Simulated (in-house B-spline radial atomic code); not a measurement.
# Binding energies in Bh⁵⁺

NIST's tabulated ground configuration is [Rn] 5f14 6d2; each binding energy is the energy of the ion with one electron taken from that subshell, relaxed, less that of the parent. Level of theory: Dirac-Hartree-Fock, average of configuration, Fermi nucleus of rms radius 5.97332 fm; calculated with a radial B-spline atomic code at the basis-set limit. Energies include first-order Breit, QED and recoil terms.

| subshell | X-ray name | binding energy (eV) | -ε (eV) | relaxation (eV) |
| --- | --- | --- | --- | --- |
| 1s | K | 168902 | 170297.2 | 122.2 |
| 2s | L1 | 33843.8 | 34110.8 | 72.5 |
| 2p1/2 | L2 | 32798.7 | 33079.8 | 79.9 |
| 2p3/2 | L3 | 24516 | 24683.0 | 69.6 |
| 3s | M1 | 9073.5 | 9158.3 | 42.1 |
| 3p1/2 | M2 | 8589.6 | 8677.4 | 44.2 |
| 3p3/2 | M3 | 6594.1 | 6653.1 | 38.5 |
| 4s | N1 | 2603 | 2635.3 | 21.0 |
| 4p1/2 | N2 | 2373 | 2405.5 | 21.4 |
| 4p3/2 | N3 | 1811 | 1833.9 | 18.4 |
| 4f5/2 | N6 | 891 | 910.9 | 19.7 |
| 4f7/2 | N7 | 864.3 | 883.2 | 19.3 |
| 5s | O1 | 696.9 | 708.8 | 8.9 |
| 5p1/2 | O2 | 596.5 | 607.9 | 8.6 |
| 5p3/2 | O3 | 444.7 | 452.5 | 6.8 |
| 6s | P1 | 165.9 | 168.4 | 1.8 |
| 6p1/2 | P2 | 129.9 | 132.1 | 1.6 |
| 5f5/2 | - | 102.5 | 106.4 | 4.1 |
| 6p3/2 | P3 | 99.56 | 100.65 | 0.96 |
| 5f7/2 | - | 98.48 | 102.09 | 3.88 |
| 6d | - | 59.38 | 59.77 | 0.39 |

Relaxation = -ε minus the binding energy without Breit, QED and recoil terms.

Emission lines follow as differences of binding energies, with λ = 12398.42 eV·Å / E:

| line | holes | energy (eV) | wavelength (Å) |
| --- | --- | --- | --- |
| K-L3 | 1s → 2p3/2 | 144385.9 | 0.08587 |
| K-L2 | 1s → 2p1/2 | 136103.2 | 0.091096 |
| K-M3 | 1s → 3p3/2 | 162307.8 | 0.076388 |
| L1-M3 | 2s → 3p3/2 | 27249.7 | 0.45499 |
| L3-M1 | 2p3/2 → 3s | 15442.5 | 0.80288 |

Task: What screening constant σ does Moseley's law, E = (3/4)·13.6057 eV·(Z - σ)², need for K-L3?

Result: σ = -11.95.

Moseley's non-relativistic formula needs a falling, then negative, screening constant for heavy elements, because relativity binds the 1s electron more strongly than the formula allows.

Task: What does it cost to remove both a 4p1/2 and a 4f5/2 electron?

Result: 3314.5 eV, which is 50.51 eV more than the two single binding energies together.

Task: What does it cost to remove both a 4f7/2 and a 6p1/2 electron?

Result: 1014.5 eV, which is 20.25 eV more than the two single binding energies together.

Task: What does it cost to remove both a 4p1/2 and a 5p3/2 electron?

Result: 2848.1 eV, which is 30.45 eV more than the two single binding energies together.

Time and hardware: 41 timed runs behind this needed 1.6 to 2.1 s of wall time each (median 1.7 s), on one thread (processor not recorded).
